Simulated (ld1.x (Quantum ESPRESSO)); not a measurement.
# PBE PAW dataset for Tl, fully relativistic all-electron reference.

| Item | Value |
| --- | --- |
| Element | thallium |
| Generator | ld1.x (Quantum ESPRESSO) 7.5 |
| Type | PAW |
| Functional | PBE |
| Relativity | fully relativistic |
| Frozen core | [Xe] |
| Valence charge | 27 |
| Reference configuration | 4f14 5d10 6s2 6p1 |
| Partial waves | 6s (bound): rcut 1.35, rcutus 1.70 bohr; 6s channel at 0.4 Ry: rcut 1.35, rcutus 1.70 bohr; 6p (bound): rcut 2.15, rcutus 2.40 bohr; 6p channel at 0.35 Ry: rcut 2.15, rcutus 2.40 bohr; 5d (bound): rcut 1.45, rcutus 1.80 bohr; 5d channel at -0.05 Ry: rcut 1.45, rcutus 1.80 bohr; 4f (bound): rcut 0.70, rcutus 0.90 bohr; 4f channel at -7.9 Ry: rcut 0.70, rcutus 0.90 bohr |
| Local potential | all-electron potential smoothed inside 1.95 bohr (lloc = -1) |
| Core correction | Bessel-smoothed model core inside 0.85 bohr |
| Augmentation charge | PSQ, inside the norm-conserving radii |

Open shells are filled in proportion to 2j + 1 (rel_dist='average').

Q: Is a potential produced?

A: No. ld1.x (Quantum ESPRESSO) 7.5 stopped with "compute_chi: chi too large beyond r_c": the function χ = (ε − T − V_loc)φ does not vanish beyond the cutoff radius.

The run behind this lasted 0.26 s of wall time on one thread (processor not recorded).
